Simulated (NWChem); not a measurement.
# C$_{2}$H$_{9}$BO; SMILES of its parts CBC.O

```xyz
13

B      0.1366    -0.1141    -0.4924
H     -0.0197    -0.0068    -1.7104
C      1.3484     0.7494     0.1215
H      1.3888     1.8073    -0.2242
H      2.3096     0.2960    -0.2060
H      1.3810     0.7538     1.2360
C     -0.1038    -1.5772     0.1138
H      0.7306    -2.2376    -0.2083
H     -1.0394    -2.0584    -0.2403
H     -0.1005    -1.6089     1.2282
O     -1.3035     0.7676     0.0438
H     -1.1237     1.6992    -0.1973
H     -1.2496     0.7520     1.0222
```
Atoms are numbered in this order, from 1.

Program: NWChem. Pople sets run with spherical d functions. Coordinates come from a PBE-D3(BJ)/def2-SVP optimisation. Total energies compare along this basis series because the functional is fixed.

```csv
level,basis functions,energy (Ha),highest occupied level (eV),orbital gap (eV),dipole (D)
PBE/STO-3G,29,-179.1509,-4.33,8.68,4.24
PBE/3-21G,54,-180.4593,-5.98,6.04,4.03
PBE/6-31G*,74,-181.4346,-6.05,5.80,3.71
PBE/6-31+G*,90,-181.4471,-6.37,4.88,3.57
PBE/6-311G**,126,-181.5080,-6.37,5.40,3.65
PBE/6-311++G**,151,-181.5117,[?],4.88,[?]
```

**Question.** Complete the blanks.

**Answer.** 
- PBE/6-311++G**, highest occupied level (eV): -6.44
- PBE/6-311++G**, dipole (D): 3.50
